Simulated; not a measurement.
Program: an electronic-structure code. Geometries: PBE0-D4/def2-TZVP. ΔE: electronic, gas phase. CCSD(T)/CBS is the MP2 limit (def2-TZVPP, def2-QZVPP) plus CCSD(T) − MP2 in def2-TZVPP, frozen cores. This one scheme is used for every species. Functionals use def2-TZVPP. Each species was taken in one conformer, which may not be the lowest.

Consider the hydrogenolysis of a C–F bond: `FCN[SiH2]F` + H₂ → `CN[SiH2]F` + H–F.

`FCN[SiH2]F`:

Cartesian coordinates in Å:
```
F 1.135 1.638 -0.943
C 0.721 0.322 -1.127
N 0.517 -0.355 0.094
Si -0.936 -0.325 0.995
F -1.118 0.968 1.916
H 1.499 -0.162 -1.723
H -0.214 0.361 -1.692
H 1.370 -0.642 0.550
H -0.924 -1.486 1.910
H -2.050 -0.318 0.022
```

H₂:

Z-matrix (Å, degrees):
```
H
H 1 0.746
```

`CN[SiH2]F`:

```xyz
10

C     0.394   -1.264   -0.479
N     0.055   -0.299    0.546
Si   -0.475    1.285    0.269
F     0.679    2.314   -0.168
H     1.472   -1.328   -0.666
H     0.031   -2.262   -0.217
H    -0.086   -0.981   -1.419
H     0.392   -0.542    1.464
H    -1.034    1.808    1.536
H    -1.428    1.270   -0.864
```

H–F:

Cartesian coordinates in Å:
```
F -0.394 0.227 0.073
H 0.394 -0.227 -0.073
```

```
     species  PBE0-D4 energy (Eh)
`FCN[SiH2]F`           -584.85342
          H₂             -1.16855
 `CN[SiH2]F`           -485.65398
         H–F           -100.39410
```

Task: Work out ΔE.

Result: ΔE = (-485.65398) + (-100.39410) − (-584.85342) − (-1.16855) = -0.02611 Eh = -68.6 kJ/mol. CCSD(T)/CBS gives -75.5 kJ/mol.

Largest T1 diagnostic among the species: 0.011.

From PBE to PBE0 (25 % exact exchange), in def2-TZVPP and without D4, ΔE moves by −7.2 kJ/mol.

Wall-clock times of runs on species here (2 to 10 atoms): CCSD(T)/def2-QZVPP single point (2 runs), 0.15 to 0.75 s each on 2 threads; MP2/def2-QZVPP single point (2 runs), 13 to 23 s each on 2 to 4 threads. The processor was AMD EPYC 7B13 (where recorded). Some hosts were shared, and the program was a development build.
